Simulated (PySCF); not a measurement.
## Correlation energy of Lr⁹²⁺ (lawrencium, charge +92)

[Ne] 3s1, 2S determinant. Computed with PySCF 2.14 in an uncontracted even-tempered set (16 s from 38 bohr⁻², ratio 2.5; 13 p from 49 bohr⁻², ratio 2.5; 4 d from 180 bohr⁻², ratio 2.7; 4 f from 260 bohr⁻², ratio 2.7), with the spin-free X2C one-electron Hamiltonian (Gaussian nucleus). Frozen: 1s2; 9 electrons correlated; the 18 highest virtual orbitals of each spin left out.

| level | correlation energy (mhartree) |
| --- | --- |
| CCSD | -410.77 |
| (T) | -0.03 |
| CCSD(T) | -410.80 |

Diagnostics: T1 = 1.9e-05, D1 = 0.0001, largest double amplitude 0.001.

Problem. Is a single reference adequate?

Solution. Yes, within this model without spin-orbit coupling: T1 lies below 0.03 and no double amplitude reaches 0.07.

At this charge the one-electron X2C treatment keeps the bare 1/r₁₂, with no two-electron picture change or Breit term. The effect here is smaller than on the frozen 1s shell; and a scalar Hamiltonian misses the large spin-orbit splitting of the p shells, which matters for ns² → np² pairs.
